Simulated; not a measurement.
CH10AlBSi2 from Hartree–Fock to CCSD(T)

```xyz
15

B    -0.119   -1.256   -1.388
Si    0.577    0.069   -0.275
C     1.175    1.719   -0.932
Al   -1.988   -0.858   -0.368
Si    0.655   -0.105    2.053
H    -0.664   -2.235   -0.843
H    -0.223   -1.189   -2.575
H     2.245    1.830   -0.738
H     1.012    1.779   -2.009
H     0.665    2.554   -0.448
H    -3.230   -0.811   -1.352
H    -2.202   -1.095    1.189
H    -0.275    0.856    2.705
H     0.332   -1.488    2.483
H     2.039    0.231    2.498
```

Charge 0, multiplicity 1. The bonds changed during the relaxation, so this is another structure than the one it started from. Geometry: relaxed with PBE0-D4/def2-TZVP. Frozen core, restricted reference, the Gaussian-basis code of the program. CBS rows extrapolate triple and quadruple zeta; past MP2 they add the triple-zeta difference.

```
     basis     HF (Eh)  MP2 corr.
def2-TZVPP  -888.15521   -0.63761
def2-QZVPP  -888.18303   -0.67913
```

(1) Estimate the CCSD correlation energy and the (T) correction in each basis where they were run (hartree).

Results:

(1) 
| basis | CCSD corr. | (T) |
| --- | --- | --- |
| def2-TZVPP | -0.71450 | -0.03012 |
| CBS(def2) | -0.78677 | as TZ |

Wall-clock times of runs on this molecule (15 atoms): PBE0-D4/def2-TZVPP single point, 4.8 s; MP2/def2-QZVPP single point, 41 s; PBE0-D4/def2-TZVP relaxation, 45 s; CCSD(T)/def2-TZVPP single point, 17 min. They ran on 4 threads of Arm Neoverse V2. The hosts were shared with other jobs. The program was a development build.
